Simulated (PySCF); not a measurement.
The dipole of `CC1=CC(C2CC2)=PC=C1` from its density and from atomic charges.

Coordinates (GFN2-xTB, Å) and charges (e) from the PBE0/pcSseg-1 density (PySCF):

```csv
atom,x,y,z,Mulliken,IAO,Hirshfeld,ESP-fitted
C1,3.060,1.108,-0.019,-0.1322,-0.4253,-0.1140,-0.5766
C2,1.889,0.184,-0.182,-0.3624,+0.0305,+0.0165,+0.6244
C3,2.086,-1.116,-0.625,+0.0079,-0.1541,-0.0556,-0.5778
C4,1.066,-2.028,-0.787,-0.3715,-0.3645,-0.1073,+0.0366
P5,-0.613,-1.747,-0.483,+0.4411,+0.3016,+0.0800,-0.2184
C6,-0.555,-0.076,0.043,-0.3313,-0.1826,-0.0415,+0.3457
C7,-1.826,0.583,0.409,-0.2459,-0.1327,-0.0460,-0.2038
C8,-2.917,-0.205,1.085,-0.1756,-0.2852,-0.0888,-0.2778
C9,-3.094,0.235,-0.326,-0.1763,-0.2852,-0.0889,-0.2769
C10,0.617,0.653,0.129,+0.0244,-0.1557,-0.0547,-0.6152
H11,3.250,1.289,1.039,+0.1383,+0.1563,+0.0483,+0.1562
H12,2.861,2.068,-0.491,+0.1309,+0.1529,+0.0479,+0.1537
H13,3.958,0.681,-0.459,+0.1137,+0.1472,+0.0472,+0.1465
H14,3.097,-1.430,-0.857,+0.0801,+0.1455,+0.0466,+0.2174
H15,1.317,-3.021,-1.142,+0.1274,+0.1632,+0.0444,+0.1362
H16,-1.712,1.617,0.718,+0.1005,+0.1418,+0.0465,+0.1598
H17,-2.725,-1.252,1.268,+0.1490,+0.1529,+0.0377,+0.1340
H18,-3.493,0.281,1.859,+0.1315,+0.1517,+0.0499,+0.1516
H19,-3.794,1.028,-0.543,+0.1315,+0.1517,+0.0499,+0.1502
H20,-3.020,-0.515,-1.101,+0.1495,+0.1529,+0.0374,+0.1334
H21,0.539,1.682,0.465,+0.0694,+0.1370,+0.0444,+0.2008
```

Task: Form Σ q r in debye for every column and set it beside the full dipole.

Result: The full density gives (0.98, 1.60, 0.42) D, 1.92 D in size; dipole vectors point from the negative to the positive end.

| scheme | μx | μy | μz | size (D) | share of the full size (%) | angle to the full dipole (°) |
| --- | --- | --- | --- | --- | --- | --- |
| Mulliken | -1.41 | -0.64 | 0.06 | 1.55 | 81 | 143 |
| IAO | -0.65 | 0.24 | 0.20 | 0.72 | 38 | 97 |
| Hirshfeld | 0.28 | 0.46 | 0.12 | 0.55 | 29 | 0 |
| ESP-fitted | 0.95 | 1.57 | 0.41 | 1.88 | 98 | 0 |

Task: Which set comes closest?

Result: Length of the difference vector: ESP-fitted 0.04 D, Hirshfeld 1.37 D, IAO 2.13 D, Mulliken 3.29 D. Closest: ESP-fitted. ESP charges are fitted to the potential around the molecule, whose slowest-falling term is the dipole's. The schemes that divide the density aren't constrained to reproduce the dipole.

Task: What is left for the Hirshfeld atoms' own dipoles?

Result: The shares of the density sum to the whole, so what Σ q r misses lies in dipoles about the nuclei. The atomic dipoles sum to (0.98, 1.60, 0.42) − (0.28, 0.46, 0.12) = (0.70, 1.14, 0.30) D, 1.37 D in size.

Task: With the origin at the mean of the coordinates, (0.000, 0.001, 0.000) Å, which are the largest single terms, by size, of the ESP-fitted dipole along the direction of the full one?

Result: C1 -6.86, C2 +3.23, C10 -2.62, H12 +2.27, H11 +2.22 D; all 21 atoms together +1.88 D. The single terms depend on the origin, their sum doesn't.

Task: Give the size of the full dipole in other units.

Result: 1.92 D = 0.756 au = 0.400 e·Å = 6.41 × 10⁻³⁰ C·m.

Geometry: GFN2-xTB, one conformer, isolated molecule.

Shape of the structure used: `[CH3:1][c:2]1[cH:3][cH:4][p:5][c:6]([CH:7]2[CH2:8][CH2:9]2)[cH:10]1`: P5–C6–C7–C8 35°.

The PBE0/pcSseg-1 NMR shielding run behind this (21 atoms in its input) needed 2.2 min of wall time on one thread (processor not recorded).
